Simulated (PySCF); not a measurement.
# Adding and removing an electron: AtPb

UHF-CCSD(T); PySCF, scalar-relativistic core potentials, basis sets At def2-SVP with ECP60, Pb def2-SVP with ECP60. Neutral (UHF): doublet (π ↑), Re = 2.940 Å, ωe = 137 cm⁻¹, De = 2.36 eV.

AtPb⁺ (RHF): singlet (closed shell), Re = 2.807 Å, ωe = 168 cm⁻¹. The energies at the minima are -453.43768 hartree for AtPb and -453.20335 for AtPb⁺.

Problem. Work out the adiabatic ionisation energy, without and with harmonic zero-point energies (1 hartree = 27.2114 eV, 1 eV = 8065.5 cm⁻¹), and the change of the bond length.

Solution. At CCSD(T): 0.23433 hartree = 6.376 eV between the minima; the zero-point term (168.0 − 137.0)/2 cm⁻¹ = +0.002 eV makes it 6.378 eV. Re changes by -13.3 pm against the neutral. The electron leaves a π orbital, and the shorter bond of the ion fits an antibonding orbital, or a change in how ionic the bond is.

Correlated steps freeze 8 core orbitals. Correlated levels converge slowly with the basis: in double zeta they bind strong bonds too weakly, by up to about 1 eV, and carry superposition errors of some tenths. These are scalar-relativistic numbers at best; spin–orbit coupling would shift them, the dissociation energy most. States were picked by a PBE0 search and need not be the measured ground states.

Neutral and ion stand on different kinds of reference determinant, which adds to the error of the difference.
